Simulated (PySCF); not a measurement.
Computed with TPSSh-D3(BJ)/def2-TZVP // PBE-D3(BJ)/def2-SVP in PySCF. Isolated molecules, 0 K electronic values unless said otherwise. One relaxed conformer stands for a flexible species; it need not be the lowest. 

Reference species: [Zn(NH2)(N(CH3)2)] (neutral, multiplicity 1).

The LUMO comes out as -0.70 eV and the HOMO is -5.01 eV. The coordination number comes out as 2 and the HOMO–LUMO gap is 4.32 eV.

Changed species: [Zn(NH2)2] (0 of 2 NH2 replaced by N(CH3)2; the reference has 1 of 2 NH2 replaced by N(CH3)2).

### Question
What does the change do to the LUMO, HOMO, coordination number and HOMO–LUMO gap?

### Answer
the LUMO drops by 0.04 eV, to -0.74 eV; the HOMO drops by 1.08 eV, to -6.09 eV; the coordination number stays essentially unchanged; the HOMO–LUMO gap goes up by 1.03 eV, to 5.35 eV.
